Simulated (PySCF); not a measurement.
This PySCF input asks for the NMR shieldings of SMILES [C@@H](F)(CC1CC1)[Se][SiH3], C₅H₁₁FSeSi; the geometry comes from GFN2-xTB.

```python
import basis_set_exchange as bse
import numpy as np
from pyscf import gto, dft
from pyscf.prop import nmr

atoms = """
F     1.007538    0.751544   -1.702260
C     0.758471   -0.398970   -1.007167
C    -0.073112   -0.098547    0.226885
C    -1.461179    0.354155   -0.163057
C    -2.602111    0.156298    0.788244
C    -2.514646   -0.670416   -0.458227
Se    2.499073   -1.253537   -0.574414
Si    3.485326    0.492903    0.527396
H     0.244575   -1.082568   -1.693190
H     0.429303    0.680677    0.807635
H    -0.127293   -1.004391    0.834129
H    -1.464933    1.255789   -0.763557
H    -3.360154    0.921904    0.847067
H    -2.397358   -0.324422    1.732795
H    -2.250957   -1.712584   -0.357273
H    -3.214523   -0.476103   -1.256099
H     4.902552    0.162899    0.499319
H     2.970310    0.538570    1.897100
H     3.159315    1.716049   -0.192787
"""
names = dict.fromkeys(["F", "C", "Se", "Si", "H"], "pcSseg-1")
basis = {el: gto.basis.parse(bse.get_basis(n, elements=[el], fmt="nwchem")) for el, n in names.items()}
mol = gto.M(atom=atoms, basis=basis, charge=0, verbose=0)
mf = dft.RKS(mol, xc="PBE0")
mf.grids.level = 2
mf.grids.alignment = dft.numint.BLKSIZE   # the property module wants whole blocks of grid points
mf.conv_tol = 1e-9
mf.kernel()

calc = nmr.RKS(mf)   # GIAO
C = mf.mo_coeff
Co = C[:, mf.mo_occ > 0]
resp = mf.gen_response(singlet=True, hermi=2)
def vind(x):   # induced exchange potential for any number of trial vectors
    d = np.einsum("pi,xij,qj->xpq", C, 2 * x.reshape(-1, C.shape[1], Co.shape[1]), Co, optimize=True)
    return np.einsum("xpq,pi,qj->xij", resp(d - d.transpose(0, 2, 1)), C, Co, optimize=True).ravel()
mo1, _ = nmr.rhf.solve_mo1(calc, with_cphf=vind)
sigma = calc.kernel(mo1)
for i, s in enumerate(sigma):   # ppm
    print("%2d %-2s %9.2f" % (i, mol.atom_pure_symbol(i), np.trace(s) / 3))
```

**Question.** What are the results?

**Answer.** 
```
 0 F     359.92
 1 C      82.85
 2 C     134.93
 3 C     174.72
 4 C     180.25
 5 C     180.86
 6 Se   1805.08
 7 Si    419.94
 8 H      25.62
 9 H      28.80
10 H      30.76
11 H      30.66
12 H      31.11
13 H      31.59
14 H      31.69
15 H      31.19
16 H      27.25
17 H      26.86
18 H      26.74
```

These numbers come from an equivalent density-fitted implementation of the same equations, which agrees with the script to about 0.01 ppm for H and up to a few tenths of a ppm for heavy atoms, so last digits may differ.

Relativistic effects, spin–orbit coupling among them, are left out; they matter for Se and for the light atoms bonded to it.

Size and cost of the density-fitted run: 222 basis functions, 91 s wall time on 1 thread of an Arm Neoverse N1, shared host; peak memory 1.1 GiB.
